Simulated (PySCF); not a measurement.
29Si chemical shifts

All values are calculated (PySCF): geometry: GFN2-xTB, NMR shieldings at PBE0/pcSseg-1/GIAO. Non-relativistic Hamiltonian, averaged over atoms made equivalent by symmetry, fast rotation or ring inversion, gas phase, single conformer.

Shieldings were converted by a linear fit to measured shifts: 29Si: δ = 279.94 − 0.822σ (rms 8.9 ppm, 72 shifts, 25.8 ppm with the 6 outliers that the fit left out vs TMS, solution or neat liquid). Occasional misses reach two or three times the rms, and more in compound classes unlike the fitted ones.

Q: Give the 29Si shifts of `N#C[SiH2][Si@H](C[SiH3])C(Cl)Cl`, `C[Si@@H](F)Cl`, `C=N[C@@H]1CCN([SiH3])C1`.

A: 
| compound | environment | δ (ppm) |
| --- | --- | --- |
| [N:1]#[C:2][SiH2:3][Si@H:4]([CH2:5][SiH3:6])[CH:7]([Cl:8])[Cl:9] | Si4: silicon bonded to 2 C, Si, H | -21.9 |
| [N:1]#[C:2][SiH2:3][Si@H:4]([CH2:5][SiH3:6])[CH:7]([Cl:8])[Cl:9] | Si6: silicon bonded to C, 3 H | -67.7 |
| [N:1]#[C:2][SiH2:3][Si@H:4]([CH2:5][SiH3:6])[CH:7]([Cl:8])[Cl:9] | Si3: silicon bonded to C, Si, 2 H | -93.6 |
| C[Si@@H](F)Cl | silicon bonded to C, Cl, F, H | 7.0 |
| C=N[C@@H]1CCN([SiH3])C1 | silicon bonded to N, 3 H | -55.3 |

Q: Match the shifts 16.7, 4.7, -49.7 ppm to `FCCCS[SiH3]`, `CC[Si@@H](F)SC`, `C[Si](C)(S)CF`.

A: 16.7: CC[Si@@H](F)SC (silicon bonded to C, F, S, H); 4.7: C[Si](C)(S)CF (silicon bonded to 3 C, S); -49.7: FCCCS[SiH3] (silicon bonded to S, 3 H).

Cost: 6 timed runs behind this (PBE0/pcSseg-1 NMR shielding; inputs of 8 to 20 atoms) took 28 s to 2 min of wall time each (median 33 s), on one thread of various AMD EPYC, Arm Neoverse and Intel Xeon processors. The hosts were shared with other jobs.
